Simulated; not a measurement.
Geometry (Å), basis STO-3G:
```xyz
2

In     0.00000     0.00000    -0.03605
H      0.00000     0.00000     1.76651
```

Output of a run of the program:

```
Functional definition: PBE0
integrals: 0.00 GiB planned
372 factors; integrals over basis functions are off by at most 6.7e-5 eV
mean field: 0.12 GiB planned
mean field evaluation 1: about -154696.8830 eV, gradient 3.2e0 eV
mean field evaluation 2: about -154697.0183 eV, gradient 1.4e0 eV
mean field evaluation 4: about -154697.0593 eV, gradient 1.3e-1 eV
mean field evaluation 8: about -154697.0500 eV, gradient 9.4e-4 eV
mean field -154697.04999409 eV, -5685.0117298562 hartree, gradient 3.9e-5 eV, S^2 2.001114; 0 other end points of the search recorded, 0 dependent functions left out
reference -154697.05000822 eV, -5685.0117303754 hartree; 26, 24 occupied and 2, 4 virtual orbitals, 372 factors
Total energy: -154697.05000822 eV, -5685.0117303754 hartree
```

Question: Write an input that produces this run.

Answer: Several could match; the one computed here: 
Input:
```yaml
crystal:
  periodic: [false, false, false]
  atoms:
    - {symbol: In, position_ang: [-0.00000000, -0.00000000, -0.03605115]}
    - {symbol: H, position_ang: [0.00000000, 0.00000000, 1.76650620]}
basis:
  gaussian:
    orbitals: STO-3G
hamiltonian:
  xc: {name: PBE0}
magnetization: {spin_polarized: true, initial_magnetization: 2}
```

This is an excited triplet: at this geometry the singlet lies 1.95 eV lower at CCSD(T)/CBS(def2-TZVPPD,def2-QZVPPD).
